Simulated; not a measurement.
Compare A (`C#C[Se]C`) with its isomer B (`CC1=C[Se]1`).

Program: an electronic-structure code. Geometries: PBE0-D4/def2-TZVP. ΔE: electronic, gas phase. CCSD(T)/CBS is the MP2 limit (def2-TZVPP, def2-QZVPP) plus CCSD(T) − MP2 in def2-TZVPP, frozen cores. DFT in def2-TZVPP. B3LYP here is the variant with VWN-RPA as its local correlation; programs differ in this. For Se outer-core shells are correlated without core-valence functions, which leaves a few kJ/mol of doubt a bond. Scalar relativity is left out up to krypton.

Problem. Which isomer does CCSD(T)/CBS put lower? Give the gap. (Best estimate.)

Solution. The calculation gave: A, by 15.0 kJ/mol.

Problem. Give E(B) − E(A) in kJ/mol with CCSD(T)/def2-SVP, CCSD(T)/def2-TZVPP, CCSD/def2-TZVPP, LDA (SPW92), B3LYP, PBE-D4, B2PLYP. (An estimate is asked.)

Solution. Computed: CCSD(T)/def2-SVP 12.1, CCSD(T)/def2-TZVPP 20.2, CCSD/def2-TZVPP 23.6, LDA (SPW92) -14.7, B3LYP 13.9, PBE-D4 -2.1, B2PLYP 17.6. The order is the other way round with LDA (SPW92), PBE-D4.

Problem. Does the order hold for the free energy at 298.15 K (harmonic terms from PBE0-D4)? (Best estimate.)

Solution. Computed: Yes: G(B) − G(A) = +19.7 kJ/mol.

Largest T1 diagnostic: 0.011.

Leaving LDA and LC-ωPBE aside and taking each functional with its dispersion term where it has one, the values spread over 19.7 kJ/mol, from PBE-D4 to B2PLYP. LDA lies −13.3 kJ/mol from PBE without D4. In def2-TZVPP, CCSD(T) changes the Hartree–Fock value by −13.8 kJ/mol (the triples alone add −3.4 kJ/mol) and MP2 changes it by −16.9 kJ/mol.

Wall times of runs on species here (8 atoms): PBE-D4/def2-TZVPP single point (2 runs), 2.9 to 3.1 s each; LC-wPBE/def2-TZVPP single point (2 runs), 3 to 3.3 s each; CCSD(T)/def2-SVP single point (2 runs), 6 to 6.5 s each; MP2/def2-QZVPP single point (2 runs), 25 to 28 s each; CCSD(T)/def2-TZVPP single point (2 runs), 1.8 to 2 min each; PBE0-D4/def2-TZVP vibrational analysis (2 runs), 2.3 to 2.5 min each. They ran on 2 threads of Arm Neoverse V1. The hosts were shared, and the program was a development build.
